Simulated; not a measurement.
Spin states of CHCl (Cl[CH]). Each multiplicity (1, 3) was relaxed separately, from its own r2SCANh/def2-TZVP geometry; that of the singlet:

```xyz
3

Cl     1.2779    -0.1428    -0.0119
C     -0.2763     0.4843     0.0196
H     -1.0017    -0.3415    -0.0076
```

Charge 0. Energies are electronic, without zero-point terms. Only these multiplicities were tried. The multiplicity alone is fixed; the spatial state is the one that the search reached.

Results with frozen-core CCSD(T)/def2-TZVP (restricted for the singlet, unrestricted otherwise):

```csv
state,ΔE (kcal/mol),<S²> of the reference,point group,bonding,Hessian
singlet,0.0,0.00,Cs,same bonds,minimum
triplet,5.2,2.02,Cs,same bonds,minimum
```

- singlet: Distances (Å): Cl1–C2 1.699, C2–H3 1.113; angles (°): Cl1–C2–H3 102.4.
- triplet: Bonds (Å): Cl1–C2 1.663, C2–H3 1.085; angles (°): Cl1–C2–H3 126.4.

singlet: The log notes that the restricted HF determinant, a minimum among restricted ones, is lowered by spin polarisation, as is common in HF with low-lying triplets, stretched bonds or diradicals.
